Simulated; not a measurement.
CH₇ClOSi₂ (`C[SiH2][SiH](O)Cl`). Total charge 0; spin multiplicity 1.

Cartesian coordinates in Å:
```
C 1.775 -0.602 0.338
Si 0.688 0.904 0.098
Si -1.544 0.247 -0.107
O -1.645 -0.741 -1.415
Cl -2.070 -0.795 1.608
H 2.821 -0.311 0.459
H 1.466 -1.156 1.227
H 1.698 -1.268 -0.523
H 1.081 1.668 -1.120
H 0.775 1.826 1.265
H -2.545 1.343 -0.196
H -2.500 -1.116 -1.634
```

List the harmonic frequencies (cm⁻¹, unscaled) at PBE0-D4/def2-TZVP. (An estimate is asked.)

Computed: 38, 90, 115, 169, 205, 259, 308, 407, 442, 532, 609, 670, 717, 749, 814, 848, 876, 888, 933, 943, 1276, 1450, 1452, 2197, 2208, 2211, 3056, 3143, 3146, 3903.

Is this a minimum?

Yes, all 30 modes are real.

Give the ideal-gas thermochemistry at 298.15 K and 1 bar (rigid rotor, harmonic oscillator; point group C1, symmetry number 1).

Zero-point energy 207.3 kJ/mol; H(298) − E = 233.0 kJ/mol; entropy 390.4 J/(mol·K), of which translation 169.2, rotation 119.0, vibration 102.2; G(298) − E = 116.6 kJ/mol. Modes under 100 cm⁻¹ are hindered rotations or soft bends, so the harmonic entropy is rough.

And at 400, 500, 600, 800 and 1000 K?


| T (K) | H − E (kJ/mol) | S (J/mol/K) | G − E (kJ/mol) |
| --- | --- | --- | --- |
| 400 | 247.8 | 433.1 | 74.6 |
| 500 | 264.5 | 470.3 | 29.4 |
| 600 | 282.8 | 503.6 | -19.4 |
| 800 | 322.9 | 561.1 | -126.0 |
| 1000 | 366.6 | 609.8 | -243.2 |

Wall times of runs on this molecule (12 atoms): PBE0-D4/def2-TZVP relaxation, 44 s; PBE0-D4/def2-TZVP vibrational analysis, 3.2 min. They ran on 4 threads of Arm Neoverse V2. The hosts were shared, and the program was a development build.
